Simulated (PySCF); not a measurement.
Ga2(mu-NH2)2(Cl)4 (Cl₄Ga₂H₄N₂), SMILES [NH2][Ga]([Cl])[Cl].[NH2][Ga]([Cl])[Cl] (of the two monomers; the molecule is their bridged dimer), neutral, multiplicity 1.

Geometry optimised at B3LYP-D3(BJ)/def2-SVP. The isomer is the one that the SMILES or the coordinates give; other isomers of the formula were not compared. The values are those of a single conformer.

Method: PBE/def2-SVP (PySCF).

Gas-phase values at a fixed geometry.

```json
{
  "total_energy": "-5800.15406 hartree",
  "point_group": "D2h",
  "highest_occupied_level": "-7.35 eV",
  "lowest_empty_level": "-1.73 eV",
  "orbital_gap": "5.62 eV",
  "dipole_moment": "0.00 D",
  "quadrupole, principal values (traceless, Buckingham form, about the centre of nuclear charge)": "-20.70, -5.22, 25.92 D·Å",
  "mean_static_polarisability": "97.6 bohr³ (14.46 Å³)",
  "polarisability_principal_values": "73.1, 109.5, 110.1 bohr³"
}
```
